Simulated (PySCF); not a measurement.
Al(Me)(OH)2(OH2) (CH₇AlO₃), SMILES O.[CH3][Al]([OH])[OH] (of its parts, which are bonded in the computed structure), neutral, multiplicity 1.

Coordinates come from a PBE0-D3(BJ)/def2-SVP optimisation. Other conformers were not sampled.

These are PBE0-D3(BJ)/def2-SVP (PySCF) values and carry that method's errors.

Frequencies are harmonic and unscaled.

```tsv
mode	ν (cm⁻¹)	IR (km/mol)	moving atoms (share of kinetic energy)
1	45	16.2	H 57 %, O 39 %
2	70	1.6	H 93 %
3	120	23.9	H 49 %, O 38 %, Al 10 %
4	143	10.7	O 39 %, H 35 %, C 17 %, Al 8 %
5	189	76.6	H 43 %, O 33 %, C 15 %, Al 9 %
6	204	159.3	H 69 %, O 24 %
7	252	60.2	O 55 %, H 21 %, Al 15 %, C 9 %
8	274	12.9	O 46 %, H 35 %, Al 18 %
9	415	42.6	H 95 %
10	435	33.5	O 55 %, Al 32 %, H 10 %
11	557	55.0	H 45 %, C 27 %, O 26 %
12	574	215.7	H 86 %, O 13 %
13	606	98.7	H 65 %, C 20 %, O 11 %
14	666	15.1	H 72 %, C 19 %
15	685	75.3	H 60 %, Al 16 %, C 13 %, O 11 %
16	710	356.3	H 57 %, O 39 %
17	742	65.7	H 58 %, O 37 %
18	801	204.5	Al 40 %, H 30 %, O 25 %
19	885	164.6	Al 45 %, O 27 %, H 26 %
20	1215	36.7	H 78 %, C 21 %
21	1429	1.0	H 95 %
22	1429	1.0	H 95 %
23	1608	76.4	H 93 %
24	3042	5.4	H 97 %
25	3135	10.5	H 91 %, C 9 %
26	3147	10.3	H 91 %, C 9 %
27	3694	85.0	H 96 %
28	3785	217.0	H 93 %
29	4004	71.9	H 94 %
30	4011	71.0	H 94 %
```
